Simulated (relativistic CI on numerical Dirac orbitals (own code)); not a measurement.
Electric-dipole transitions in Fr18+

These numbers are calculated, not measured: Dirac-Coulomb-Breit CI, orbitals from a KLI potential per configuration, QED by a radiative potential, unscaled Slater integrals (own radial code, finite nucleus).

Configurations in the expansion (outside the closed core [Kr] 4d10 4f14): 5s²5p⁶5d, 5s²5p⁶5f, 5s²5p⁵5d², 5s²5p⁶6s, 5s²5p⁶5g, 5s5p⁶5d², 5s²5p⁶6p, 5s²5p⁵5d5f, 5s²5p⁶6d, 5s²5p⁵5d5g, 5s5p⁶5d5f, 5s²5p⁵5d6s, 5s²5p⁶7s, 5p⁶5d³, 5p⁵5d⁴. Double excitations out of closed p, d and f shells are left out; levels of such configurations are missing from the list, as are those of other unlisted configurations, and high levels can miss mixing partners. These lack a partner that the ground configuration has and come out too high: 5s²5p⁵5d5f, 5s²5p⁵5d5g, 5s²5p⁵5d6s.

```tsv
λ vac (nm)	Lower	Upper	A (s⁻¹)	E lower (cm⁻¹)	E upper (cm⁻¹)
8.7871	5s²5p⁶5d ²D3/2 [1]	5s²5p⁵5d² ²D°3/2 [47]	7.74e+11	0	1138034
8.8394	5s²5p⁶5d ²D3/2 [1]	5s²5p⁵5d² ²D°3/2 [45]	1.16e+12	0	1131305
8.9595	5s²5p⁶5d ²D5/2 [2]	5s²5p⁵5d² ²P°3/2 [51]	1.25e+12	56202	1172332
8.9682	5s²5p⁶5d ²D5/2 [2]	5s²5p⁵5d² ²F°7/2 [50]	1.42e+12	56202	1171252
9.0196	5s²5p⁶5d ²D5/2 [2]	5s²5p⁵5d² ²D°5/2 [49]	1.59e+12	56202	1164901
9.6316	5s²5p⁶5d ²D3/2 [1]	5s²5p⁵5d² ²F°5/2 [36]	9.08e+11	0	1038246
10.307	5s²5p⁵5d² ⁴D°1/2 [3]	5s²5p⁵5d5f ⁴F3/2 [121]	5.43e+11	652310	1622511
10.556	5s²5p⁵5d² ⁴F°5/2 [5]	5s5p⁶5d² ²F5/2 [115]	4.26e+11	667421	1614725
10.874	5s²5p⁶5d ²D3/2 [1]	5s²5p⁶5f ²F°5/2 [34]	6.08e+11	0	919605
10.889	5s²5p⁵5d² ⁴G°7/2 [6]	5s²5p⁵5d5f ⁴H9/2 [108]	5.69e+11	676647	1594967
10.928	5s²5p⁵5d² ⁴F°5/2 [5]	5s²5p⁵5d5f ²G7/2 [101]	3.09e+11	667421	1582508
10.985	5s²5p⁵5d² ²G°9/2 [25]	5s²5p⁵5d5f ²H11/2 [154]	7.08e+11	795294	1705602
11.011	5s²5p⁵5d² ⁴G°9/2 [10]	5s²5p⁵5d5f ⁴H11/2 [119]	5.39e+11	713034	1621215
11.049	5s²5p⁵5d² ²H°11/2 [21]	5s²5p⁵5d5f ²I13/2 [145]	7.69e+11	773604	1678628
11.105	5s²5p⁵5d² ⁴G°11/2 [13]	5s²5p⁵5d5f ⁴H13/2 [123]	6.10e+11	728063	1628563
11.110	5s²5p⁵5d² ²G°7/2 [14]	5s²5p⁵5d5f ²H9/2 [126]	4.27e+11	735565	1635672
11.207	5s²5p⁵5d² ²G°9/2 [20]	5s²5p⁵5d5f ⁴G11/2 [136]	5.61e+11	762586	1654861
11.626	5s²5p⁶5d ²D5/2 [2]	5s²5p⁶5f ²F°7/2 [33]	4.25e+11	56202	916348
11.937	5s²5p⁶5f ²F°7/2 [33]	5s²5p⁵5d5f ²H9/2 [161]	7.75e+11	916348	1754052
11.940	5s²5p⁶5d ²D5/2 [2]	5s²5p⁵5d² ²D°5/2 [32]	4.30e+11	56202	893735
```

Terms are leading LS components. Brackets give the number of a level in order of energy, since labels repeat. The list gives strong lines, with weight on those to low levels, without lines whose two gauges differ by over a factor of 2.5, among the lowest 200 of 566 levels, so that lines to higher ones, which can be the strongest, are missing. Levels whose partners in the same complex of configurations lie outside the list can be far off, and so can their lines. Rates are taken at the computed energies, electric ones in the length gauge.

At this charge energies of transitions that change n are usually good to better than 1 %, and those within a shell (Δn = 0) to a few per cent.

LS names give the leading component of a level, which can be under half, so a name can repeat, a term be missing and a line seem to break the LS rules.

The run behind this needed 2.1 s of wall time on one thread of Arm Neoverse N1. The host was shared with other jobs, which can slow a run.
